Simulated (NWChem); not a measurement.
System: B₂H₆; SMILES of its parts B.B

Parts of the log:

```
             Northwest Computational Chemistry Package (NWChem) 7.3.0
             --------------------------------------------------------

 D2H symmetry detected

                             Geometry "geometry" -> ""
                             -------------------------

 Output coordinates in angstroms (scale by  1.889725989 to convert to a.u.)

  No.       Tag          Charge          X              Y              Z
 ---- ---------------- ---------- -------------- -------------- --------------
    1 B                    5.0000     0.00000000     0.88451400     0.00000000
    2 B                    5.0000     0.00000000    -0.88451400     0.00000000
    3 H                    1.0000     0.00000000     0.00000000     0.97576900
    4 H                    1.0000     1.04085200     1.46276600     0.00000000
    5 H                    1.0000    -1.04085200     1.46276600     0.00000000
    6 H                    1.0000     0.00000000     0.00000000    -0.97576900
    7 H                    1.0000     1.04085200    -1.46276600     0.00000000
    8 H                    1.0000    -1.04085200    -1.46276600     0.00000000

 Effective nuclear repulsion energy (a.u.)      32.0327368662

      Symmetry information
      --------------------

 Group name             D2h
 Group number             26
 Group order               8
 No. of unique centers     3

                                 NWChem DFT Module
                                 -----------------

 Summary of "ao basis" -> "ao basis" (spherical)
 ------------------------------------------------------------------------------
       Tag                 Description            Shells   Functions and Types
 ---------------- ------------------------------  ------  ---------------------
 B                         def2-svpd                 8       20   4s2p2d
 H                         def2-svpd                 4        8   2s2p

      Symmetry analysis of basis
      --------------------------

        ag         20
        au          4
        b1g        10
        b1u        10
        b2g         6
        b2u        18
        b3g         8
        b3u        12

            General Information
            -------------------
          SCF calculation type: DFT
          Wavefunction type:  closed shell.
          No. of atoms     :     8
          No. of electrons :    16
           Alpha electrons :     8
            Beta electrons :     8
          Charge           :     0
          Spin multiplicity:     1
          Use of symmetry is: on ; symmetry adaption is: on
          Maximum number of iterations: 150
          AO basis - number of functions:    88
                     number of shells:    40
          Convergence on energy requested:  1.00D-06
          Convergence on density requested:  1.00D-05
          Convergence on gradient requested:  5.00D-04

              XC Information
              --------------
                     Hartree-Fock (Exact) Exchange  1.000
                   CAM-Becke88 Exchange Functional  1.000
                      VWN V Correlation Functional  0.190 local
              Lee-Yang-Parr Correlation Functional  0.810

           Range-Separation Parameters
           ---------------------------
           Alpha           :  0.19
           Beta            :  0.46
           Gamma           :  0.33
           Short-Range HF  :     F

             Grid Information
             ----------------
          Grid used for XC integration:  medium
          Radial quadrature: Mura-Knowles
          Angular quadrature: Lebedev.
          Tag              B.-S. Rad. Rad. Pts. Rad. Cut. Ang. Pts.
          ---              ---------- --------- --------- ---------
          B                   0.85       49          10.0       434
          H                   0.35       45          10.0       434
          Grid pruning is: on
          Number of quadrature shells:   139
          Spatial weights used:  Erf1

      Superposition of Atomic Density Guess
      -------------------------------------

 Sum of atomic energies:         -52.00397328

      Non-variational initial energy
      ------------------------------

 Total energy =     -53.299758
 1-e energy   =    -130.313505
 2-e energy   =      44.981010
 HOMO         =      -0.387382
 LUMO         =      -0.010278

      Symmetry analysis of molecular orbitals - initial
      -------------------------------------------------

  Numbering of irreducible representations:

     1 ag          2 au          3 b1g         4 b1u         5 b2g
     6 b2u         7 b3g         8 b3u

  Orbital symmetries:

     1 ag          2 b2u         3 ag          4 b2u         5 b1u
     6 b3u         7 ag          8 b1g         9 b3g        10 ag
    11 b2u        12 ag         13 b3u        14 ag         15 b2g
    16 b1g        17 b1u        18 b2u

     ---------------------------------------------
      Total Density - Mulliken Population Analysis
     ---------------------------------------------

    Atom       Charge   Shell Charges
 -----------   ------   -------------------------------------------------------
    1 B    5     6.09   1.99  0.95  0.93 -0.08  1.47  0.85  0.04 -0.05
    2 B    5     6.09   1.99  0.95  0.93 -0.08  1.47  0.85  0.04 -0.05
    3 H    1     0.53   0.68 -0.09  0.02 -0.08
    4 H    1     0.69   0.73 -0.05  0.01 -0.00
    5 H    1     0.69   0.73 -0.05  0.01 -0.00
    6 H    1     0.53   0.68 -0.09  0.02 -0.08
    7 H    1     0.69   0.73 -0.05  0.01 -0.00
    8 H    1     0.69   0.73 -0.05  0.01 -0.00

   convergence    iter        energy       DeltaE   RMS-Dens  Diis-err
 ---------------- ----- ----------------- --------- --------- ---------
 d= 0,ls=0.0,diis     1    -53.1648497656 -8.52D+01  2.69D-02  1.39D-01
 d= 0,ls=0.0,diis     2    -53.1881425261 -2.33D-02  3.31D-03  7.59D-03
 d= 0,ls=0.0,diis     3    -53.1893927988 -1.25D-03  1.25D-03  1.63D-03
 d= 0,ls=0.0,diis     4    -53.1896773920 -2.85D-04  1.39D-04  5.68D-06
 d= 0,ls=0.0,diis     5    -53.1896794306 -2.04D-06  1.39D-05  4.11D-08
 d= 0,ls=0.0,diis     6    -53.1896794569 -2.63D-08  4.05D-06  5.44D-10

         Total DFT energy =      -53.189679456891
      One electron energy =     -132.064389250222
           Coulomb energy =       57.096137183969
    Exchange-Corr. energy =      -10.254164256888
 Nuclear repulsion energy =       32.032736866249

 Numeric. integr. density =       16.000003858973

                  Occupations of the irreducible representations
                  ----------------------------------------------

                     irrep           alpha         beta
                     --------     --------     --------
                     ag                3.0          3.0
                     au                0.0          0.0
                     b1g               1.0          1.0
                     b1u               1.0          1.0
                     b2g               0.0          0.0
                     b2u               2.0          2.0
                     b3g               0.0          0.0
                     b3u               1.0          1.0

                       DFT Final Molecular Orbital Analysis
                       ------------------------------------

 Vector    6  Occ=2.000000D+00  E=-4.584899D-01  Symmetry=b3u
              MO Center= -5.9D-16, -8.5D-15, -7.2D-18, r^2= 2.8D+00
   Bfn.  Coefficient  Atom+Function         Bfn.  Coefficient  Atom+Function
  ----- ------------  ---------------      ----- ------------  ---------------
     5      0.312632  1 B  px                25      0.312632  2 B  px
    49     -0.210163  4 H  s                 57      0.210163  5 H  s
    73     -0.210163  7 H  s                 81      0.210163  8 H  s
     8     -0.197860  1 B  px                28     -0.197860  2 B  px
    50      0.042716  4 H  s                 58     -0.042716  5 H  s

 Vector    7  Occ=2.000000D+00  E=-4.418805D-01  Symmetry=ag
              MO Center= -2.1D-16,  3.4D-15, -2.5D-15, r^2= 3.0D+00
   Bfn.  Coefficient  Atom+Function         Bfn.  Coefficient  Atom+Function
  ----- ------------  ---------------      ----- ------------  ---------------
     6     -0.325434  1 B  py                26      0.325434  2 B  py
     3      0.323453  1 B  s                 23      0.323453  2 B  s
    49      0.196244  4 H  s                 57      0.196244  5 H  s
    73      0.196244  7 H  s                 81      0.196244  8 H  s
    41     -0.156816  3 H  s                 65     -0.156816  6 H  s

 Vector    8  Occ=2.000000D+00  E=-3.950436D-01  Symmetry=b1g
              MO Center= -3.0D-15,  8.0D-15,  1.3D-30, r^2= 3.2D+00
   Bfn.  Coefficient  Atom+Function         Bfn.  Coefficient  Atom+Function
  ----- ------------  ---------------      ----- ------------  ---------------
     8      0.634739  1 B  px                28     -0.634739  2 B  px
     5     -0.310564  1 B  px                25      0.310564  2 B  px
    49      0.246379  4 H  s                 57     -0.246379  5 H  s
    73     -0.246379  7 H  s                 81      0.246379  8 H  s
    50     -0.220026  4 H  s                 58      0.220026  5 H  s

[...]

                         DFT ENERGY GRADIENTS

    atom               coordinates                        gradient
                 x          y          z           x          y          z
   1 B       0.000000   1.671489   0.000000    0.000000   0.004187   0.000000
   2 B       0.000000  -1.671489   0.000000    0.000000  -0.004187   0.000000
   3 H       0.000000   0.000000   1.843936    0.000000   0.000000  -0.001953
   4 H       1.966925   2.764227   0.000000   -0.002620  -0.001490   0.000000
   5 H      -1.966925   2.764227   0.000000    0.002620  -0.001490   0.000000
   6 H       0.000000   0.000000  -1.843936    0.000000  -0.000000   0.001953
   7 H       1.966925  -2.764227   0.000000   -0.002620   0.001490   0.000000
   8 H      -1.966925  -2.764227   0.000000    0.002620   0.001490   0.000000
```

Level: CAM-B3LYP/def2-SVPD. Coordinates come from a B3LYP/6-31G* (spherical d) optimisation.

Question: Which NWChem input produces such a log?

Answer: Several could match; the one computed here: the input that was run:
```
start job
memory heap 200 mb stack 900 mb global 1100 mb
geometry units angstroms noautoz
  B      0.000000     0.884514     0.000000
  B      0.000000    -0.884514     0.000000
  H      0.000000     0.000000     0.975769
  H      1.040852     1.462766     0.000000
  H     -1.040852     1.462766     0.000000
  H      0.000000     0.000000    -0.975769
  H      1.040852    -1.462766     0.000000
  H     -1.040852    -1.462766     0.000000
end
basis spherical
  * library def2-svpd
end
dft
  xc xcamb88 1.00 lyp 0.81 vwn_5 0.19 hfexch 1.00
  cam 0.33 cam_alpha 0.19 cam_beta 0.46
  iterations 150
  mulliken
end
task dft gradient
```
